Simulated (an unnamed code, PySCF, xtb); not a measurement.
Gas-phase reaction 2 R1 → P1, each structure at its B3LYP-D3(BJ)/def2-TZVP stationary point, reached from a drawn start (curvature not checked).
R1: N2 (SMILES N#N), charge 0, multiplicity 1.
P1, N4 (SMILES N#N.N#N) (charge 0, multiplicity 1, Z-matrix in Å and degrees):
```
N
N 1 1.0908
N 1 3.6816 2 81.48
N 3 1.0908 1 81.48 2 88.71
```

```tsv
level	reaction energy (kcal/mol)	minus CCSD(T)/CBS(aug-cc-pVTZ, aug-cc-pVQZ)
GFN2-xTB	-0.38	-0.11
HF/aug-cc-pVDZ	0.20	0.47
HF/aug-cc-pVQZ	0.32	0.59
SVWN5/def2-TZVPPD	-0.46	-0.19
PBE/def2-TZVPPD	-0.04	0.23
PBE-D3(BJ)/def2-TZVPPD	-0.45	-0.18
PBE-D4/def2-TZVPPD	-0.42	-0.15
BLYP-D3(BJ)/def2-TZVPPD	-0.24	0.03
BLYP-D4/def2-TZVPPD	-0.15	0.12
revPBE/def2-TZVPPD	0.30	0.57
revPBE-D3(BJ)/def2-TZVPPD	-0.46	-0.19
revPBE-D4/def2-TZVPPD	-0.37	-0.10
r2SCAN/def2-TZVPPD	-0.13	0.14
r2SCAN-D3(BJ)/def2-TZVPPD	-0.32	-0.05
r2SCAN-D4/def2-TZVPPD	-0.28	-0.01
B97M-V/def2-TZVPPD	-0.28	-0.01
B3LYP/def2-TZVPPD	0.32	0.59
B3LYP-D3(BJ)/def2-TZVPPD	-0.31	-0.03
B3LYP-D4/def2-TZVPPD	-0.23	0.04
PBE0/def2-TZVPPD	0.01	0.28
BHLYP-D4/def2-TZVPPD	-0.29	-0.02
M06-2X/def2-TZVPPD	-0.17	0.10
CAM-B3LYP/def2-TZVPPD	0.09	0.36
CAM-B3LYP-D3(BJ)/def2-TZVPPD	-0.33	-0.05
CAM-B3LYP-D4/def2-TZVPPD	-0.29	-0.02
wB97X-V/def2-TZVPPD	-0.33	-0.06
wB97M-V/def2-TZVPPD	-0.28	-0.01
B2PLYP-D3(BJ)/def2-TZVPPD	-0.28	0.00
B2PLYP-D4/def2-TZVPPD	-0.25	0.03
MP2/aug-cc-pVDZ	-0.55	-0.28
MP2/aug-cc-pVTZ	-0.47	-0.20
MP2/aug-cc-pVQZ	-0.41	-0.13
SCS-MP2/aug-cc-pVDZ	-0.43	-0.15
SCS-MP2/aug-cc-pVQZ	-0.27	0.00
CCSD/aug-cc-pVDZ	-0.37	-0.10
CCSD/aug-cc-pVTZ	-0.27	0.00
CCSD/aug-cc-pVQZ	-0.20	0.07
CCSD(T)/aug-cc-pVDZ	-0.46	-0.19
CCSD(T)/aug-cc-pVQZ	-0.30	-0.02
CCSD(T)/CBS(aug-cc-pVTZ, aug-cc-pVQZ)	-0.27	0.00
```

 The comparison column counts from a level with limits of its own.

P less R. No zero-point or thermal terms. One arrangement of each flexible species, with no search for the lowest. No counterpoise correction.

Correlated levels freeze the cores. CBS: X⁻³ extrapolation of the correlation energy, Hartree–Fock from the larger set.

Run with the unnamed code; PySCF for M06-2X and the D3/D4 terms; xtb for the GFN methods. All values are computed, each at the level named.
